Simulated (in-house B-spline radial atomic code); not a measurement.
Inner levels of darmstadtium as electrons are removed. A shift is the extra binding of the orbital against the neutral atom ([Rn] 5f14 6d9 7s1). Computed with a B-spline radial code for spherical atoms: non-relativistic Hartree-Fock, average of the configuration, point nuclei.

For ions that NIST doesn't list, the configuration is carried over from the isoelectronic series.

This level leaves out relativity, spin-orbit splitting included, which matters for heavy ions.

| ion | configuration | shift of 2p (eV) | shift of 4d (eV) | shift of 3d (eV) | radius of 2p (bohr) | radius of 4d (bohr) | radius of 3d (bohr) | Σ<r²> (bohr²) | change of density at nucleus (bohr⁻³) |
| --- | --- | --- | --- | --- | --- | --- | --- | --- | --- |
| Ds53+ | [Kr] 4d10 4f11 | 2319.76 | 2095.39 | 2268.56 | 0.048042 | 0.26602 | 0.11331 | 2.5696 | -1362.16 |
| Ds54+ | [Kr] 4d10 4f10 | 2429.17 | 2181.23 | 2376.11 | 0.048043 | 0.26469 | 0.11323 | 2.4794 | -1267.19 |
| Ds55+ | [Kr] 4d10 4f9 | ? | ? | ? | ? | ? | ? | ? | ? |
| Ds56+ | [Kr] 4d10 4f8 | 2652.24 | 2355.35 | 2595 | 0.048045 | 0.26206 | 0.11306 | 2.3059 | -1071.05 |
| Ds57+ | [Kr] 4d10 4f7 | 2765.9 | 2443.61 | 2706.35 | 0.048046 | 0.26076 | 0.11297 | 2.2223 | -969.89 |
| Ds58+ | [Kr] 4d10 4f6 | 2880.97 | 2532.67 | 2818.94 | 0.048047 | 0.25947 | 0.11287 | 2.1408 | -866.65 |
| Ds59+ | [Kr] 4d10 4f5 | 2997.45 | 2622.53 | 2932.79 | 0.048048 | 0.25818 | 0.11278 | 2.0613 | -761.37 |
| Ds60+ | [Kr] 4d10 4f4 | 3115.33 | 2713.19 | 3047.88 | 0.048049 | 0.25691 | 0.11268 | 1.9837 | -654.03 |
| Ds61+ | [Kr] 4d10 4f3 | ? | ? | ? | ? | ? | ? | ? | ? |
| Ds62+ | [Kr] 4d10 4f2 | 3355.3 | 2896.87 | 3281.77 | 0.048051 | 0.25439 | 0.11248 | 1.834 | -433.14 |
| Ds63+ | [Kr] 4d10 4f1 | 3477.39 | 2989.9 | 3400.56 | 0.048052 | 0.25314 | 0.11237 | 1.7618 | -319.59 |
| Ds64+ | [Kr] 4d10 | 3600.88 | 3083.71 | 3520.57 | 0.048053 | 0.25191 | 0.11227 | 1.6912 | -203.98 |
| Ds65+ | [Kr] 4d9 | 3725.29 | 3174.77 | 3633.8 | 0.048046 | 0.25073 | 0.11227 | 1.6085 | -69.284 |
| Ds66+ | [Kr] 4d8 | ? | ? | ? | ? | ? | ? | ? | ? |
| Ds67+ | [Kr] 4d7 | 3977.31 | 3358.63 | 3862.84 | 0.04803 | 0.24862 | 0.11205 | 1.4471 | 205.44 |

Fill in the row of Ds55+.

shift of 2p (eV): 2540; shift of 4d (eV): 2267.89; shift of 3d (eV): 2484.92; radius of 2p (bohr): 0.048044; radius of 4d (bohr): 0.26337; radius of 3d (bohr): 0.11314; Σ<r²> (bohr²): 2.3916; change of density at nucleus (bohr⁻³): -1170.15.

Fill in the row of Ds61+.

shift of 2p (eV): 3234.61; shift of 4d (eV): 2804.63; shift of 3d (eV): 3164.21; radius of 2p (bohr): 0.04805; radius of 4d (bohr): 0.25564; radius of 3d (bohr): 0.11258; Σ<r²> (bohr²): 1.908; change of density at nucleus (bohr⁻³): -544.61.

Fill in the row of Ds66+.

shift of 2p (eV): 3850.77; shift of 4d (eV): 3266.41; shift of 3d (eV): 3747.9; radius of 2p (bohr): 0.048038; radius of 4d (bohr): 0.24967; radius of 3d (bohr): 0.11216; Σ<r²> (bohr²): 1.5271; change of density at nucleus (bohr⁻³): 67.212.

Timing: 16 timed runs behind this took 0.04 to 0.18 s of wall time each (median 0.08 s), on one thread (processor not recorded).
